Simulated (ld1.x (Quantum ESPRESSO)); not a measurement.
## Logarithmic derivatives: vanadium (V), TM

```
Element                 : vanadium
Generator               : ld1.x (Quantum ESPRESSO) 7.5
Type                    : norm-conserving Troullier–Martins (Kleinman–Bylander form)
Functional              : LDA (PZ)
Relativity              : scalar-relativistic
Frozen core             : [Ne]
Valence charge          : 13
Reference configuration : 3s2 3p6 3d3 4s2 4p0
Partial waves           : 3p (bound): rc 0.90 bohr; 3d (bound): rc 1.10 bohr; 3s (bound): rc 1.55 bohr
Local potential         : the s channel
Core correction         : a·sin(br)/r model core inside 0.70 bohr
```

Occupied shells without a wave of their own: 4s. They enter only through the test configuration that unscreens the potential, and ld1.x also counts them in the model core charge.

The phase is arctan(r·u′/u) with u = r·R(r), unwrapped; energies in Ry, scanned from -7 to 5 Ry. A pole is an energy at which the radial function vanishes at the test radius. The pseudo phase is shifted by a multiple of π to meet the all-electron one at the reference energy, and phase errors are pseudo minus all-electron; the curves can meet again beyond the range given. Levels narrower than the energy grid can be missing from the lists of poles.

```
channel  radius (bohr)  reference energy (Ry)  poles, all-electron  poles, pseudo  unbroken range about the reference energy with phases within 0.05 rad  phase error 1 Ry above the reference energy (rad)
      s           1.71                  -5.13                -4.54          -4.55                                                             below -1.2                                             -0.006
      p           1.71                  -3.23                -2.43          -2.45                                                              below 0.8                                             -0.005
      d           1.71                  -0.40                 0.84           0.79                                                              below 2.7                                             -0.010
```

The potential misses its own reference levels by up to 0.7 eV. ld1.x takes every shell without a wave as core, so the model core holds the 4s electrons as well and exchange and correlation see them twice. This cancels in the reference configuration, but the file is broken for other ones, and its errors say nothing about a proper core correction.

Phases in the d channel:

```
E (Ry)  all-electron  pseudo
 -7.00         1.344   1.343
 -6.74         1.339   1.338
 -6.48         1.334   1.333
 -6.22         1.329   1.327
 -5.96         1.323   1.321
 -5.70         1.317   1.315
 -5.44         1.310   1.308
 -5.18         1.303   1.300
 -4.92         1.295   1.292
 -4.66         1.286   1.283
 -4.40         1.276   1.272
 -4.14         1.265   1.261
 -3.88         1.252   1.248
 -3.62         1.238   1.234
 -3.36         1.221   1.216
 -3.10         1.201   1.196
 -2.84         1.178   1.172
 -2.58         1.149   1.143
 -2.32         1.113   1.106
 -2.06         1.065   1.058
 -1.80         1.000   0.991
 -1.54         0.904   0.895
 -1.28         0.753   0.743
 -1.02         0.492   0.482
 -0.76         0.034   0.028
 -0.50        -0.558  -0.559
 -0.24        -0.999  -0.999
  0.02        -1.250  -1.253
  0.28        -1.397  -1.404
  0.54        -1.494  -1.503
  0.80        -1.562  -1.574
  1.06        -1.615  -1.630
  1.32        -1.658  -1.676
  1.58        -1.695  -1.717
  1.84        -1.729  -1.756
  2.10        -1.761  -1.793
  2.36        -1.792  -1.831
  2.62        -1.824  -1.872
  2.88        -1.857  -1.917
  3.14        -1.893  -1.968
  3.40        -1.934  -2.028
  3.66        -1.980  -2.102
  3.92        -2.034  -2.196
  4.18        -2.101  -2.319
  4.44        -2.183  -2.483
  4.70        -2.288  -2.701
  4.96        -2.425  -2.978
```

The run behind this took 5.8 s of wall time on one thread (processor not recorded).
